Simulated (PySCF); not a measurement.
Rn⁺: ionisation energy

Rn⁺ [Xe] 4f14 5d10 6s2 6p5 (2P) → Rn²⁺ [Xe] 4f14 5d10 6s2 6p4 (3P), as a difference of total energies. All numbers are calculated (PySCF 2.14, scalar relativity by spin-free X2C-1e, in aug-cc-pVTZ-DK3 (9s8p6d3f, 84 functions)). Correlated levels: valence: [Xe] 4f14 5d10 frozen. The calculations carry no spin-orbit coupling.

```
           method  ionisation energy (eV)
              UHF                  18.843
    MP2 (valence)                  19.527
SCS-MP2 (valence)                  19.533
   CCSD (valence)                  19.563
CCSD(T) (valence)                  19.593
```

**Question.** How much does correlation contribute at CCSD(T) (valence)?

**Answer.** 19.593 − (18.843) = 0.750 eV, measured against UHF.

Spin-orbit coupling is strong in these open shells (close to jj coupling). The scalar numbers leave it out and a first-order estimate fails, so it can dominate the gap to the real levels.

Errors of the correlated levels include the incompleteness of this basis and the frozen core.

For comparison: 18.99 ± 0.06 eV (theoretical estimate listed by NIST; NIST Atomic Spectra Database, ionization energies).
